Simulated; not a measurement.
`B[SiH](C)[SiH3]` + `NB(S)S` → `C[SiH]([SiH3])BN` + `SBS`  (redistribution)

Calculated with an electronic-structure code (gas phase, PBE0-D4/def2-TZVP geometries, no zero-point term in ΔE). CCSD(T)/CBS is the MP2 limit (def2-TZVPP, def2-QZVPP) plus CCSD(T) − MP2 in def2-TZVPP, frozen cores. This one scheme is used for every species. Functionals use def2-TZVPP. B3LYP here is the variant with VWN-RPA as its local correlation; programs differ in this. Each species was taken in one conformer, which may not be the lowest.

Is it downhill or uphill in electronic energy at CCSD(T)/CBS, and by how much? (Best estimate.)

Computed: Downhill: ΔE = -14.3 kcal/mol.

What do these levels give: r2SCAN-D4, PBE0-D4, B3LYP-D4, PBE0, MP2/def2-TZVPP, CCSD(T)/def2-TZVPP? (Estimate.)

Computed: r2SCAN-D4 -14.8, PBE0-D4 -15.0, B3LYP-D4 -14.8, PBE0 -15.3, MP2/def2-TZVPP -14.7, CCSD(T)/def2-TZVPP -14.9 kcal/mol.

Largest T1 diagnostic among the species: 0.014.

The D4 term adds +0.7 kcal/mol with B3LYP and +0.3 kcal/mol with PBE0; it sums over pairs of atoms, weighted by their polarisabilities, and B3LYP, whose exchange is more repulsive, gets the larger term. In def2-TZVPP, CCSD(T) changes the Hartree–Fock value by −3.1 kcal/mol (the triples alone add −0.7 kcal/mol) and MP2 changes it by −2.8 kcal/mol.

Wall times of runs on species here (6 to 15 atoms): PBE0-D4/def2-TZVPP single point (4 runs), 2.2 to 4.2 s each; PBE0-D4/def2-TZVP vibrational analysis (3 runs), 46 s to 2.6 min each. They ran on 2 to 4 threads of various AMD EPYC and Arm Neoverse processors (where recorded). Some hosts were shared, so the times are rough. The program was a development build.
